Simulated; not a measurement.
A nudged elastic band was laid between two geometries of BH₄OSb (7 atoms, charge 0, multiplicity 1).

The calculation used an electronic-structure code, RKS PBE0-D4/def2-SVP.

* movable images: 5
* climbing image: yes
* spring: 5.0 eV/Å²
* optimiser: quadratic models (default)
* start path: IDPP
* force threshold: 0.05 eV/Å
* iteration limit: 49
* end points: relaxed

Image 0:

```xyz
7
Properties=species:S:1:pos:R:3
O -1.339 -0.780 -0.701
B -0.012 -0.576 -0.730
Sb 1.028 1.194 0.240
H -1.826 -0.139 -0.171
H 0.644 -1.374 -1.363
H -0.265 1.460 1.346
H 1.831 0.146 1.333
```

Image 6:

```xyz
7
Properties=species:S:1:pos:R:3
O -0.941 0.095 -1.413
B -0.019 -0.590 -0.718
Sb 0.314 -0.374 1.519
H -1.424 0.749 -0.895
H 0.629 -1.403 -1.339
H -0.384 1.201 1.556
H 1.886 0.254 1.244
```

Q: What changes between the two ends?

A: No bond is made or broken. The height of Sb3 over the plane of its neighbours goes from 1.04 to -1.04 Å. The two ends are copies of one structure, up to a mirror image or an exchange of like atoms.

Q: Give the energies along the band, and the barrier.

A: The run converged. The highest image is number 3 of 0 to 6, 1.07 eV above the ends, which have the same energy within 2 meV. A vibrational analysis at the climbing image gives one clearly imaginary mode, 594i cm⁻¹: a first-order saddle point.

| image | path coordinate (Å) | energy (eV) | height of Sb3 over the plane of its neighbours (Å) |
| --- | --- | --- | --- |
| 0 | 0.00 | 0.00 | 1.04 |
| 1 | 0.58 | 0.02 | 0.99 |
| 2 | 1.17 | 0.36 | 0.64 |
| 3 | 1.75 | 1.07 | 0.00 |
| 4 | 2.34 | 0.36 | -0.64 |
| 5 | 2.92 | 0.02 | -0.99 |
| 6 | 3.50 | 0.00 | -1.04 |

Q: What is the geometry of the highest image?

A: 
```xyz
7
Properties=species:S:1:pos:R:3
O -1.193 -0.178 -1.529
B -0.043 -0.460 -0.890
Sb 0.560 0.254 1.037
H -1.810 0.404 -1.077
H 0.775 -1.183 -1.401
H -0.247 1.268 2.095
H 2.019 -0.174 1.719
```

Q: What are the harmonic wavenumbers there?

A: 594i, 213, 310, 379, 525, 564, 771, 781, 959, 1109, 1352, 2095, 2135, 2657, 3923 cm⁻¹.

The band took 9 iterations and roughly 5 core-minutes.

The run took 7.4 min on 1 thread of Intel(R) Xeon(R) Processor @ 2.50GHz (Skylake/Cascade Lake), on a shared host, peak memory 0.15 GiB.
